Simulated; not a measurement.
Consider the ligand exchange at the Si–C bond: `C[Si](Cl)(Cl)c1ccccc1` + NH₃ → `C[Si](N)(Cl)Cl` + `c1ccccc1`.

Gas-phase electronic energies from the program, PBE0-D4/def2-TZVP geometries. CBS: MP2 limit from def2 TZ/QZ plus the TZ coupled-cluster correction, frozen cores. This one scheme is used for every species. One conformer a species, not always the lowest.

`C[Si](Cl)(Cl)c1ccccc1`:

Z-matrix (Å, degrees):
```
C
Si 1 1.850
H 1 1.092 2 109.6
H 1 1.092 2 110.7 3 -119.5
H 1 1.092 2 110.7 3 119.5
Cl 2 2.057 1 109.1 3 57.8
Cl 2 2.057 1 109.0 3 -58.2
C 2 1.853 1 114.1 3 179.8
C 8 1.395 2 120.6 1 0.9
C 8 1.396 2 120.8 1 -179.1
C 9 1.387 8 120.8 2 180.0
H 9 1.085 8 120.2 2 -0.1
C 10 1.384 8 120.7 2 -180.0
H 10 1.085 8 119.9 2 0.1
C 11 1.386 9 119.9 8 -0.0
H 11 1.084 9 120.0 8 180.0
H 13 1.084 10 119.9 8 -180.0
H 15 1.084 11 120.0 9 180.0
```

NH₃:

```xyz
4

N    -0.048   -0.132    0.244
H     0.583   -0.656   -0.350
H    -0.902    0.008   -0.281
H     0.367    0.780    0.387
```

`C[Si](N)(Cl)Cl`:

Cartesian coordinates in Å:
```
C -0.193 -1.403 -0.190
Si 0.312 0.268 0.408
N -0.487 1.503 -0.440
Cl -0.162 0.535 2.384
Cl 2.371 0.377 0.286
H 0.049 -1.515 -1.250
H -1.267 -1.541 -0.058
H 0.337 -2.181 0.362
H -0.516 2.433 -0.054
H -0.445 1.526 -1.447
```

`c1ccccc1`:

Cartesian coordinates in Å:
```
C -0.061 -0.313 -1.350
C 0.746 -1.057 -0.502
C 0.807 -0.744 0.848
C 0.061 0.313 1.350
C -0.746 1.057 0.502
C -0.807 0.744 -0.848
H -0.109 -0.557 -2.406
H 1.329 -1.882 -0.895
H 1.438 -1.326 1.511
H 0.109 0.557 2.406
H -1.329 1.883 0.895
H -1.438 1.326 -1.511
```

| species | CCSD(T)/CBS(def2) energy (Eh) |
| --- | --- |
| `C[Si](Cl)(Cl)c1ccccc1` | -1479.96079 |
| NH₃ | -56.50880 |
| `C[Si](N)(Cl)Cl` | -1304.56570 |
| `c1ccccc1` | -231.92526 |

(1) Work out ΔE.

Largest T1 diagnostic among the species: 0.010.

Results:

(1) ΔE = (-1304.56570) + (-231.92526) − (-1479.96079) − (-56.50880) = -0.02137 Eh = -13.4 kcal/mol.

At CCSD(T), def2-SVP lies +0.9 kcal/mol from the extrapolated value and def2-TZVPP +0.4 kcal/mol. In def2-TZVPP, CCSD(T) changes the Hartree–Fock value by +6.5 kcal/mol (the triples alone add +1.3 kcal/mol) and MP2 changes it by +7.6 kcal/mol.

Wall-clock times of runs on species here (4 to 18 atoms): PBE0-D4/def2-TZVPP single point (4 runs), 0.46 to 6 s each on 2 to 6 threads, plus one NVIDIA H100 GPU for one of the runs; CCSD(T)/def2-SVP single point (4 runs), 0.51 to 7 s each on 2 to 6 threads, plus one NVIDIA H100 GPU for one of the runs; PBE0-D4/def2-TZVP vibrational analysis (2 runs), 7.5 s to 2.9 min each on 2 to 4 threads; CCSD(T)/def2-TZVPP single point (4 runs), 1.6 s to 3.4 min each on 2 to 6 threads, plus one NVIDIA H100 GPU for one of the runs. They ran on AMD EPYC 7R13 or Arm Neoverse V1 (where recorded). Some hosts and some GPUs were shared, and the program was a development build.
